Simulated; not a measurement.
[TcO(CH3)4]- (C₄H₁₂OTc⁻), relaxed as a triplet with UKS PBE-D4/def2-SVPD, starting from the PBE-D4/def2-SVPD geometry of the charge -1 singlet. Force threshold 0.02 eV/Å.

In the def2 sets Tc takes a core potential; there is no spin–orbit coupling. The highest occupied level of the charge -1 triplet lies above zero (up to 1.49 eV). The electron is either unbound and held by the finite basis, or the level is raised by self-interaction error. At PBE-D4/def2-SVPD a singlet of charge -1 lies 1.29 eV below the triplet, each at its own geometry.

Start:

Cartesian coordinates in Å:
```
Tc 0.141 -0.733 -0.196
O 0.447 -2.329 -0.621
C -0.831 -0.538 1.697
H -1.678 -1.257 1.756
H -1.279 0.478 1.771
H -0.168 -0.676 2.581
C -1.761 -0.032 -0.870
H -1.769 1.081 -0.840
H -2.631 -0.388 -0.273
H -1.906 -0.315 -1.936
C 0.805 0.672 -1.661
H 0.152 0.757 -2.559
H 1.839 0.415 -1.981
H 0.866 1.681 -1.195
C 1.735 0.165 0.905
H 2.615 0.469 0.294
H 2.069 -0.527 1.710
H 1.354 1.077 1.418
```

Q: Estimate the energy that the relaxation releases and the steps that it takes.

A: 58.7 kJ/mol, in 12 steps; 42 s on 4 threads of Intel Xeon Platinum 8488C on a shared host. No frequencies were taken in this run, so the end may be a saddle point.

Q: Does the start keep its bonding and symmetry?

A: By distances, no bond broke or formed. The bond that changes most is Tc1–C7, from 2.14 to 2.21 Å (atoms count from 1). Point group C4 at the start, C2v at the end, both within 0.05 Å; within 0.015 Å the end is C2.

Q: Predict the relaxed structure.

A: 
```xyz
18

Tc    0.1022   -0.5343   -0.1426
O     0.4199   -2.1799   -0.5812
C    -0.8540   -0.1638    1.7026
H    -1.8693   -0.6063    1.7590
H    -0.9549    0.9447    1.7247
H    -0.2490   -0.4771    2.5773
C    -1.9067   -0.3716   -1.0608
H    -2.3594    0.6386   -0.9270
H    -2.6090   -1.1135   -0.6183
H    -1.8608   -0.5746   -2.1545
C     0.6969    0.9842   -1.4832
H     0.1626    0.9413   -2.4539
H     1.7931    1.0097   -1.6485
H     0.4007    1.9219   -0.9612
C     2.0068   -0.1514    0.9209
H     2.8779   -0.2935    0.2424
H     2.1347   -0.8575    1.7721
H     2.0682    0.8832    1.3323
```
Bond lengths: 4 × C–Tc 2.11 to 2.21 Å; 1 × O–Tc 1.73 Å; 12 × C–H 1.11 to 1.12 Å.
